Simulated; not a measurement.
A set of 12 reactions (ligand exchange), with CCSD(T)/CBS values in kJ/mol:

```csv
reaction,ΔE
`[CH3][Al]([F])[N]=C=O` + HI → `[CH3][Al]([F])[I]` + `N=C=O`,-9.2
`O[Si](F)(F)O[SiH3]` + `[OH][SnH2][OH]` → `[OH][SnH2][O][SiH3]` + `O[Si](O)(F)F`,0.1
`O[Si](F)(F)O[SiH3]` + HI → `[SiH3]I` + `O[Si](O)(F)F`,19.2
`CC(C)[NH][Zr]([OH])([OH])[OH]` + `CCNC` → `CC[N](C)[Zr]([OH])([OH])[OH]` + `CC(C)N`,1.4
`[CH3][In]([F])[SH]` + `O[SiH3]` → `[F][In]([SH])[O][SiH3]` + CH₄,-49.8
`COB(C)N` + NH₃ → `CB(N)N` + CH₃OH,31.4
`CC(C)[NH][Zr]([OH])([OH])[OH]` + CH₃NH₂ → `C[NH][Zr]([OH])([OH])[OH]` + `CC(C)N`,4.4
`COB(C)N` + CH₃OH → `COB(C)OC` + NH₃,-31.4
`COB(C)N` + H–F → `COB(N)F` + CH₄,-137.7
`[CH3][In]([F])[SH]` + HBr → `[CH3][In]([SH])[Br]` + H–F,-77.2
`[F][Sn-]1[O]C=CC=[O+]1` + CH₃OH → `C[O][Sn][F]` + `O=C/C=C\O`,79.0
`[CH3][Al]([F])[N]=C=O` + HCl → `O=C=[N][Al]([F])[Cl]` + CH₄,-151.6
```

Isolated molecules relaxed with PBE0-D4/def2-TZVP; ΔE leaves out vibrations. CBS: MP2 limit from def2 TZ/QZ plus the TZ coupled-cluster correction, frozen cores. This one scheme is used for every species. Functionals use def2-TZVPP. B3LYP here is the variant with VWN-RPA as its local correlation; programs differ in this. Elements past krypton have def2 core potentials. For Br, I, In, Sn, Zr outer-core shells are correlated without core-valence functions, which leaves a few kJ/mol of doubt a bond. Scalar relativity is left out up to krypton. Each species was taken in one conformer, which may not be the lowest.

Problem. Give the mean, mean absolute and largest difference (level minus CCSD(T)/CBS, kJ/mol) for: r2SCAN-D4, B3LYP-D4, ωB97X-V, ωB97M-V, B2PLYP, PBE, r2SCAN, B3LYP, SCS-MP2/def2-TZVPP, CCSD(T)/def2-TZVPP, HF/def2-QZVPP, MP2/def2-QZVPP, HF/CBS(def2), CCSD/CBS(def2). (Best estimate.)

Solution. The program gave:
```json
{"level": "r2SCAN-D4", "mean": "-0.6", "mean absolute": "3.1", "largest": "-11.6"}
{"level": "B3LYP-D4", "mean": "1.5", "mean absolute": "3.8", "largest": "-10.7"}
{"level": "ωB97X-V", "mean": "1.0", "mean absolute": "3.0", "largest": "10.9"}
{"level": "ωB97M-V", "mean": "1.2", "mean absolute": "2.9", "largest": "-7.4"}
{"level": "B2PLYP", "mean": "-0.2", "mean absolute": "4.5", "largest": "-13.3"}
{"level": "PBE", "mean": "-0.9", "mean absolute": "8.1", "largest": "-20.0"}
{"level": "r2SCAN", "mean": "-1.0", "mean absolute": "3.7", "largest": "-12.9"}
{"level": "B3LYP", "mean": "0.3", "mean absolute": "6.9", "largest": "-17.7"}
{"level": "SCS-MP2/def2-TZVPP", "mean": "-0.1", "mean absolute": "3.0", "largest": "7.7"}
{"level": "CCSD(T)/def2-TZVPP", "mean": "1.0", "mean absolute": "2.8", "largest": "7.3"}
{"level": "HF/def2-QZVPP", "mean": "-0.7", "mean absolute": "11.5", "largest": "-33.6"}
{"level": "MP2/def2-QZVPP", "mean": "-1.3", "mean absolute": "2.1", "largest": "-5.5"}
{"level": "HF/CBS(def2)", "mean": "-0.7", "mean absolute": "11.6", "largest": "-33.5"}
{"level": "CCSD/CBS(def2)", "mean": "0.3", "mean absolute": "1.7", "largest": "-3.4"}
```

The largest T1 diagnostic in the set is 0.019, for `[F][Sn-]1[O]C=CC=[O+]1` (customary mark 0.02).

CCSD(T)/CBS is a level of theory with its own doubt, and the functionals carry their triple-zeta basis error, so these figures describe this set and don't rank the functionals.

Wall times of runs on species here (2 to 19 atoms): PBE0-D4/def2-TZVPP single point (33 runs), 0.15 to 8.6 s each on 2 to 8 threads, plus one NVIDIA H100 GPU for 3 of the runs; B3LYP-D4/def2-TZVPP single point (33 runs), 0.25 to 11 s each on 2 to 8 threads, plus one NVIDIA H100 GPU for 3 of the runs; wB97X-V/def2-TZVPP single point (33 runs), 0.4 to 19 s each on 2 to 8 threads, plus one NVIDIA H100 GPU for 3 of the runs; CCSD(T)/def2-QZVPP single point (10 runs), 0.75 to 87 s each on 2 threads, plus one NVIDIA H100 GPU for 2 of the runs; PBE0-D4/def2-TZVP relaxation (33 runs), 0.65 s to 2 min each on 2 to 8 threads, plus one NVIDIA H100 GPU for 4 of the runs; PBE0-D4/def2-TZVP vibrational analysis (29 runs), 1.2 s to 5 min each on 2 to 8 threads. They ran on various AMD EPYC, Arm Neoverse and Intel Xeon processors (where recorded). Some hosts and some GPUs were shared with other jobs. The program was a development build.
